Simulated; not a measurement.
Ideal-gas functions of CH$_{4}$GeO$_{2}$, SMILES `[OH][GeH]1[CH2][O]1` at 298.15 K and 1 bar, from a frequency run at PBE0-D4/def2-TZVP.

Molar mass 120.65 g/mol, point group C1 (symmetry number 1), electronic degeneracy 1, moments of inertia 43.57, 124.737, 132.607 u Å². Harmonic wavenumbers (cm⁻¹, unscaled): 151, 203, 226, 442, 625, 656, 706, 747, 789, 927, 1016, 1121, 1140, 1472, 2197, 3076, 3158, 3889.

Use S(trans) = R[1.5 ln M + 2.5 ln T − 1.1517]; rotational temperatures θ = 24.2544 K / I; S(rot) = R[ln(√π/σ · √(T³/θAθBθC)) + 1.5]; for each mode x = 1.438777 ν̃/T, S = R[x/(eˣ − 1) − ln(1 − e⁻ˣ)] and H = RT x/(eˣ − 1); 1 cm⁻¹ = 0.0119627 kJ/mol; R = 8.31446 J/(mol·K).

**Question.** By hand: the entropy, in J/(mol·K).

**Answer.** Translation 168.6. Rotation: θ = 0.5567, 0.1944, 0.1829 K, giving 104.6. Vibration, mode by mode: 11.13, 8.81, 7.99, 3.43, 1.71, 1.52, 1.25, 1.07, 0.91, 0.52, 0.37, 0.24, 0.22, 0.06, 0.00, 0.00, 0.00, 0.00, in all 39.2. Electronic 0.0. Sum 312.4 J/(mol·K).

**Question.** By hand: H − E and G − E in kJ/mol, counted from the electronic energy.

**Answer.** Zero-point energy ½ × 22541 × 0.0119627 = 134.8; thermal vibration 7.1; translation, rotation and pV give 4 RT = 9.9. H − E = 151.8 kJ/mol, and G − E = 151.8 − 298.15 × 312.4/1000 = 58.7 kJ/mol.

Vibration gives 13 % of the entropy. The sum counts one conformer and one mirror image; others add a mixing term.

Wall times of runs on this molecule (8 atoms): PBE0-D4/def2-TZVP relaxation, 68 s; PBE0-D4/def2-TZVP vibrational analysis, 2.4 min. They ran on 2 threads of Arm Neoverse V2. The hosts were shared, and the program was a development build.
